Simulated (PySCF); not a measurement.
Geometry (Å), atoms numbered from 1 in this order:
```xyz
17

In    0.0252    0.0220   -3.0732
Sb   -0.0092   -0.0036   -0.0876
C     1.1290    1.4866    0.9633
C    -1.8745    0.2353    0.9545
C     0.7123   -1.7434    0.9481
H     1.0212    1.3476    2.0482
H     0.7687    2.4853    0.6804
H     2.1876    1.3993    0.6820
H    -2.3225    1.2004    0.6803
H    -2.5614   -0.5704    0.6606
H    -1.7054    0.2000    2.0399
H     0.1208   -2.6182    0.6447
H     1.7629   -1.9164    0.6783
H     0.6279   -1.5977    2.0341
H     1.7593   -0.0278   -3.2307
H    -0.7901    1.5487   -3.2661
H    -0.8804   -1.4482   -3.2969
```

Geometry: PBE0-D3(BJ)/def2-SVP; GIAO shifts from PySCF, gas phase, scalar relativity only through the core potential, averaged over equivalent atoms.

At PBE0/pcSseg-1 (def2-TZVP on In, def2-TZVP on Sb) (211 basis functions, 36 s wall time on 1 thread of an Arm Neoverse V2, shared host):
| atoms | δ (ppm) |
| --- | --- |
| C3/C4/C5 | 5.3 |
| H15/H16/H17 | 4.60 |
| H6/H7/H8/H9/H10/H11/H12/H13/H14 | 0.80 |

δ = σ(ref) − σ, references computed at the same level: TMS for ¹³C (σref 184.41) and ¹H (σref 31.27).

Estimate the result of repeating the calculation with KT2/pcSseg-1 (def2-TZVP on In, def2-TZVP on Sb).

Results:


```csv
atoms,"δ at KT2/pcSseg-1 (def2-TZVP on In, def2-TZVP on Sb)",change
C3/C4/C5,7.0,+1.7
H15/H16/H17,4.78,+0.18
H6/H7/H8/H9/H10/H11/H12/H13/H14,0.85,+0.05
```

Shifts are taken against calculated references (same method and geometry level): TMS for ¹³C (σ = 183.22 ppm) and ¹H (σ = 31.18 ppm).

The largest change is at C3/C4/C5 (carbon bonded to Sb, 3 H). Cost: 211 basis functions, 42 s wall time on 1 thread of an Arm Neoverse V2, shared host.

In, Sb is described by an effective core potential, so it has no shielding of its own here; spin–orbit effects on the atoms bonded to it, which can be large, are absent, and the values of these neighbours are rough.
